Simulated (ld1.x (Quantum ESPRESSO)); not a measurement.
Building the PAW potential for calcium (Ca) (PBEsol, scalar-relativistic).

| Property | Result |
| --- | --- |
| Element | calcium (Ca) |
| Generator | ld1.x (Quantum ESPRESSO) 7.5 |
| Type | PAW |
| Functional | PBEsol |
| Relativity | scalar-relativistic |
| Frozen core | [Ne] 3s2 |
| Valence charge | 8 |
| Reference configuration | 3p6 3d0 4s2 4p0 |
| Partial waves | 4s (bound): rcut 3.00, rcutus 4.05 bohr; 4s channel at 0.15 Ry: rcut 3.00, rcutus 4.05 bohr; 3p (bound): rcut 1.75, rcutus 2.00 bohr; 4p (bound, empty): rcut 1.75, rcutus 2.00 bohr; 3d (bound, empty): rcut 1.90, rcutus 2.20 bohr; 3d channel at 2.1 Ry: rcut 1.90, rcutus 2.20 bohr |
| Local potential | all-electron potential smoothed inside 1.60 bohr (lloc = -2) |
| Core correction | Bessel-smoothed model core inside 0.95 bohr |
| Augmentation charge | PSQ, inside the norm-conserving radii |

(1) Does the generator finish with these settings?

Answers

(1) No. ld1.x (Quantum ESPRESSO) 7.5 stopped with "run_pseudo: Errors in PS-KS equation": the pseudo-atom solver did not find the valence states with the expected number of nodes, which is the usual sign of a ghost state. Before that it printed "Warning: n=1, l=0 expected 0 nodes, found 1".

Time and hardware: the calculation behind this lasted 0.52 s of wall time on one thread (processor not recorded).
